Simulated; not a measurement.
Results at the PBE0-D4/def2-TZVP geometry: HOMO energy (B3LYP/def2-TZVPP) -7.65 eV; HOMO–LUMO gap (PBE/def2-TZVPP) 3.96 eV; LUMO energy (PBE/def2-TZVPP) -2.78 eV.

Each molecule was computed in one conformer, which needn't be the lowest.

(1) Which molecule gave them?
A. `[SiH3]B(Cl)[SeH]`
B. `[SiH3][Se]BCl`
C. `[NH2][Al]1[CH2][Al]1[SiH3]`
D. `BO[SiH2][GeH2][F]`

Results:

(1) A. The others give `BO[SiH2][GeH2][F]`: -8.17, 5.35, -1.82; `[SiH3][Se]BCl`: -7.44, 4.13, -2.48; `[NH2][Al]1[CH2][Al]1[SiH3]`: -5.31, 1.94, -2.67.

B3LYP here is the variant with VWN-RPA as its local correlation; programs differ in this.

Wall-clock time of a run on species here: PBE0-D4/def2-TZVP vibrational analysis, 3.6 min. It ran on 4 threads (processor not recorded). Development build of the program.
